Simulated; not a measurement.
B4+, 1 electrons, occupied as 1s0.5 2p0.5 (fractional occupations, a model configuration).

Method: scalar-relativistic Kohn-Sham, SOGGA, spin-unpolarised, spherical densities, point nucleus; without spin polarisation the odd electron is poorly described; computed with a radial shooting solver on a logarithmic mesh with Libxc functionals.

Energy parts (hartree):
| part | energy |
|---|---|
| total | -7.69670 |
| kinetic | 7.69129 |
| electron-nucleus | -15.50001 |
| Hartree | 0.78448 |
| exchange-correlation | -0.67245 |

Orbitals (lengths in bohr, moments of r in powers of bohr; r(90%) holds 90 % of the orbital's charge):
1s: occ. 0.5; eigenvalue (hartree) -11.68307; <r> 0.2994; r(90%) 0.532; <r^2> 0.1199; <1/r> 5.025
2s: occ. 0; eigenvalue (hartree) -2.59521; <r> 1.253; r(90%) 1.91; <r^2> 1.833; <1/r> 1.186
2p: occ. 0.5; eigenvalue (hartree) -2.50979; <r> 1.069; r(90%) 1.72; <r^2> 1.377; <1/r> 1.175
3d: occ. 0; eigenvalue (hartree) -1.01896; <r> 2.314; r(90%) 3.49; <r^2> 6.132; <1/r> 0.5052

The highest occupied level is 2p at -68.295 eV. The configuration is held as typed, so some empty levels lie below it. The density falls to 0.001 e/bohr^3 at r = 2.07 bohr.

Cost: the run behind this took 0.03 s (wall time) on one thread (processor not recorded).
